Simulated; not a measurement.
Task: Valence configurations of No+ (all share [Rn]). All-electron calculation, scalar-relativistic Kohn-Sham, PBEsol, spin-unpolarised, spherical densities, point nucleus. Program: a radial shooting solver on a logarithmic mesh with Libxc functionals. Order these by energy: 5f13.5 6d0.5 7s0.5 7p0.5; 5f13 6d1 7s1; 5f12 7s2 7p1; 5f14 7s1; 5f12 6d2 7p1; 5f13 7s2; 5f13.5 6d0.5 7s1; 5f12 6d2.5 7s0.5; 5f12 6d2 7s1; 5f14 6d1.

Result: From the lowest, in eV above it: 5f14 7s1 0.000; 5f14 6d1 3.813; 5f13.5 6d0.5 7s1 3.890; 5f13 7s2 5.405; 5f13.5 6d0.5 7s0.5 7p0.5 6.388; 5f13 6d1 7s1 8.671; 5f12 6d2 7s1 20.968; 5f12 7s2 7p1 22.139; 5f12 6d2.5 7s0.5 22.415; 5f12 6d2 7p1 26.719. NIST lists [Rn] 5f14 7s1 as the ground configuration; this level of theory agrees among the configurations tried. The energies are those of spherical spin-averaged densities, not of single terms.

Cost: 10 timed runs behind this needed 0.23 to 0.27 s of wall time each (median 0.24 s), on one thread (processor not recorded).
